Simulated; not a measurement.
Results of a calculation; reference values are marked as such.
Bh3+, 104 electrons, occupied as [Rn] 5f14 6d3 7s1 (not the ground configuration). Code: a radial shooting solver on a logarithmic mesh with Libxc functionals. Model: Dirac Kohn-Sham, LDA (Slater exchange, Perdew-Zunger correlation), spin-unpolarised, spherical densities, finite nucleus; open shells fill j = l - 1/2 first; Fermi nuclear charge, rms radius 5.97 fm (estimated from 0.836 A^(1/3) + 0.57 fm).

Spin-orbit splittings of the eigenvalues, e(l+1/2) - e(l-1/2), with zeta = 2 splitting/(2l+1) and mean radii in bohr:

shell	occ.	splitting (eV)	zeta (eV)	<r> j=l-1/2	<r> j=l+1/2
2p	6	8381	5588	0.03456	0.04706
3p	6	2005	1337	0.1075	0.1298
3d	10	362.2	144.9	0.1109	0.1171
4p	6	560.7	373.8	0.2447	0.2862
4d	10	94.83	37.93	0.2782	0.2895
4f	14	27.34	7.813	0.2696	0.2750
5p	6	155.0	103.4	0.5075	0.5919
5d	10	22.44	8.977	0.6344	0.6614
5f	14	4.108	1.174	0.8198	0.8416
6p	6	28.22	18.81	1.141	1.383
6d	3	2.211	0.8842	1.829	1.929
6f	0	0.08600	0.02457	3.981	4.029
7p	0	4.366	2.910	2.801	3.275
7d	0	0.4447	0.1779	4.445	4.599

Run time: the run behind this took 0.24 s (wall time) on one thread (processor not recorded).
